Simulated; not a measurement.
Reactions of C2H9NSi2, SMILES `CC1[SiH2]N1[SiH3]`.

Program: an electronic-structure code. Geometries: PBE0-D4/def2-TZVP. ΔE: electronic, gas phase. CCSD(T)/CBS is the MP2 limit (def2-TZVPP, def2-QZVPP) plus CCSD(T) − MP2 in def2-TZVPP, frozen cores. DFT in def2-TZVPP. def2 core potentials past Kr. For Ga, Sn outer-core shells are correlated without core-valence functions, which leaves a few kJ/mol of doubt a bond. Scalar relativity is left out up to krypton. Each species was taken in one conformer, which may not be the lowest.

| reaction | CCSD(T)/CBS(def2) (kcal/mol) |
| --- | --- |
| `CC1[SiH2]N1[SiH3]` + `[SiH3][NH][AlH][Cl]` → `[SiH3][N]([SiH3])[AlH][Cl]` + `CC1N[SiH2]1` | 2.7 |
| `CC1[SiH2]N1[SiH3]` + `[OH][Ga]([OH])[OH]` → `[OH][Ga]([OH])[O][SiH3]` + `CC1N[SiH2]1` | -7.4 |
| `CC1[SiH2]N1[SiH3]` + `CC(N)N` → `CC(N)N[SiH3]` + `CC1N[SiH2]1` | ? |
| `CC1[SiH2]N1[SiH3]` + `C=C(N)S` → `C=C(N)S[SiH3]` + `CC1N[SiH2]1` | ? |
| `CC1[SiH2]N1[SiH3]` + `[OH][Sn][Cl]` → `[SiH3][O][Sn][Cl]` + `CC1N[SiH2]1` | -10.7 |
| `CC1[SiH2]N1[SiH3]` + `NBS` → `[SiH3]NBS` + `CC1N[SiH2]1` | 5.8 |

Problem. Fill in the missing values. (Best estimate.)

Solution. The calculation gave: `CC1[SiH2]N1[SiH3]` + `CC(N)N` → `CC(N)N[SiH3]` + `CC1N[SiH2]1`: +5.6 kcal/mol; `CC1[SiH2]N1[SiH3]` + `C=C(N)S` → `C=C(N)S[SiH3]` + `CC1N[SiH2]1`: +1.4 kcal/mol.

Largest T1 diagnostic: 0.017, for `[OH][Sn][Cl]`.

Wall times of runs on species here: PBE0-D4/def2-TZVP vibrational analysis (11 runs), 16 s to 3.5 min each. They ran on 2 to 4 threads of various AMD EPYC, Arm Neoverse and Intel Xeon processors (where recorded), plus one NVIDIA H100 GPU for one of the runs. Some shared hosts and GPUs; development build.
